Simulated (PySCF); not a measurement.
Peak assignment

Mapped SMILES: `[CH2:1]=[CH:2][SiH2:3][n:4]1[cH:5][cH:6][c:7]([F:8])[cH:9]1`. Hydrogens are named by the atom that carries them. Ha(C1) is cis to Si3; Hb(C1) is trans to Si3.

Fast rotation and ring inversion assumed for equivalent nuclei, a single conformation, gas phase, no relativistic terms. Geometry: GFN2-xTB; GIAO PBE0/pcSseg-1 shieldings; PySCF 2.14.0 with density-fitted response routines.

Scale: 13C (σ = 186.93 ppm), 1H (σ = 31.72 ppm) against TMS (reference shieldings calculated alike).

Question: Assign these signals to the numbered atoms. 13C{1H} NMR (computed): δ 165.4, 147.6, 139.8, 125.0, 110.0, 107.3.

Answer: 
165.4 → C7, aromatic carbon bearing fluorine: an ipso carbon deshielded by its heteroatom
147.6 → C1, terminal =CH2 carbon: the olefinic region
139.8 → C2, alkene CH: the olefinic region
125.0 → C5, aromatic CH next to a ring nitrogen
110.0 → C9, aromatic CH next to a ring nitrogen
107.3 → C6, aromatic CH

Question: Assign these signals to the numbered atoms. 1H NMR (400 MHz, computed): δ 6.76 (m, 1H), 6.64 (m, 1H), 6.47 (m, 1H), 6.46 (m, 1H), 6.45 (m, 1H), 6.35 (m, 1H), 5.38 (d, 2H).

Answer: 
```tsv
δ (ppm)	atoms	environment	reason
6.76	Hb(C1)	hydrogen on a terminal =CH2 carbon	a vinylic proton, deshielded by the sp2 carbon and the C=C anisotropy
6.64	H(C2)	hydrogen on an alkene CH	attached to an sp2 carbon and in the plane of the double bond
6.47	Ha(C1)	hydrogen on a terminal =CH2 carbon	olefinic region
6.46	H(C5)	hydrogen on an aromatic CH next to a ring nitrogen	ring-current deshielding
6.45	H(C9)	hydrogen on an aromatic CH next to a ring nitrogen	–
6.35	H(C6)	hydrogen on an aromatic CH	ring-current deshielding
5.38	H(Si3)	hydrogen on a silicon bonded to C, N	–
```

Hb(C1) and H(C2); Ha(C1) and H(C5); H(C5) and H(C9); H(C9) and H(C6) lie closer than the usual error of such a calculation, so a measured spectrum could show them in the other order.

Splittings by 19F in the carbon and heteronuclear signals aren't shown, as no couplings were computed. Shifts are as computed. Against solution values, carbons near 30 ppm lie about +3 ppm off and those near 130 ppm about +5 ppm. Of 1211 compounds with measured shifts, 218 miss one by over three times the rms of a fit or turn the order of signals round; such compounds aren't used in these exercises. No couplings were computed; multiplicities are counted from neighbouring protons, with m where these are inequivalent, close in shift, in a saturated or five-membered ring or joined by F or P, and br s for small geminal =CH2 splittings.

Timing: the PBE0/pcSseg-1 NMR shielding run behind this (17 atoms in its input) took 48 s on one thread (processor not recorded).
